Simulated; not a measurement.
`BBC(F)C=C`. The species carries charge 0 and has multiplicity 1. The structure was optimised at the PBE0-D4/def2-TZVP level. It is one conformer, not always the lowest.

```xyz
13

B     1.094   -0.334    1.884
B    -0.274   -0.221    0.978
C    -0.611    0.985    0.033
F     0.042    2.177    0.326
C     0.036    0.335   -1.154
C    -0.454   -0.708   -1.820
H     2.149   -0.711    1.460
H     1.063   -0.057    3.051
H    -1.084   -1.107    0.970
H    -1.665    1.215   -0.129
H     1.027    0.718   -1.379
H     0.107   -1.168   -2.625
H    -1.430   -1.124   -1.595
```

**Question.** What is the dipole moment at PBE/def2-TZVPP? (An estimate is asked.)

**Answer.** Computed: 1.96 D, with components (-0.74, -1.24, -1.33) D in this frame, pointing from negative to positive charge.

**Question.** And with r2SCAN, B3LYP, ωB97M-V? (Best estimate.)

**Answer.** The program gave: r2SCAN 1.97 D, B3LYP 2.01 D, ωB97M-V 1.97 D.

**Question.** Give the Mulliken charges with PBE, B3LYP, r2SCAN in def2-TZVPP. (Best estimate.)

**Answer.** The program gave:
```json
{"atom": "B1", "PBE": "-0.12", "B3LYP": "-0.14", "r2SCAN": "-0.05"}
{"atom": "B2", "PBE": "-0.07", "B3LYP": "-0.06", "r2SCAN": "-0.03"}
{"atom": "C3", "PBE": "0.24", "B3LYP": "0.25", "r2SCAN": "0.28"}
{"atom": "F4", "PBE": "-0.21", "B3LYP": "-0.26", "r2SCAN": "-0.25"}
{"atom": "C5", "PBE": "-0.14", "B3LYP": "-0.16", "r2SCAN": "-0.13"}
{"atom": "C6", "PBE": "-0.18", "B3LYP": "-0.21", "r2SCAN": "-0.17"}
{"atom": "H7", "PBE": "0.03", "B3LYP": "0.05", "r2SCAN": "0.02"}
{"atom": "H8", "PBE": "0.03", "B3LYP": "0.04", "r2SCAN": "0.01"}
{"atom": "H9", "PBE": "0.03", "B3LYP": "0.04", "r2SCAN": "0.01"}
{"atom": "H10", "PBE": "0.07", "B3LYP": "0.09", "r2SCAN": "0.05"}
{"atom": "H11", "PBE": "0.11", "B3LYP": "0.12", "r2SCAN": "0.09"}
{"atom": "H12", "PBE": "0.11", "B3LYP": "0.11", "r2SCAN": "0.09"}
{"atom": "H13", "PBE": "0.10", "B3LYP": "0.11", "r2SCAN": "0.09"}
```

B3LYP here is the variant with VWN-RPA as its local correlation; programs differ in this.

Wall-clock times of runs on this molecule (13 atoms): PBE0-D4/def2-TZVPP single point, 1.4 s; wB97M-V/def2-TZVPP single point, 4.7 s; PBE0-D4/def2-TZVP relaxation, 23 s. They ran on 4 threads of AMD EPYC 9R45. The hosts were shared, and the program was a development build.
